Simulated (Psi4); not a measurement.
Br2Zn (SMILES [Br][Zn][Br]), singlet, at a GFN2-xTB geometry (such geometries of metal compounds can be far from the true shape).

Here is a job for Psi4.
```
memory 2 GB

molecule {
0 1
Zn   -0.00812161   -0.01195013   -0.01326557
Br   -0.24664341    1.76351145   -1.42520509
Br    0.25360479   -1.75326848    1.43657557
}

set {
  basis cc-pvdz
}

energy('r2scan')
print_variables()
```

Question: What does this run give for the dipole moment, nuclear repulsion energy?

Answer: 
```yaml
dipole_moment: 0.08 D
nuclear_repulsion_energy: 629.3071 Eh
```

The small dipole moment comes from the slight bend of this input geometry. Free ZnBr2 is linear, and its dipole moment is zero by symmetry.
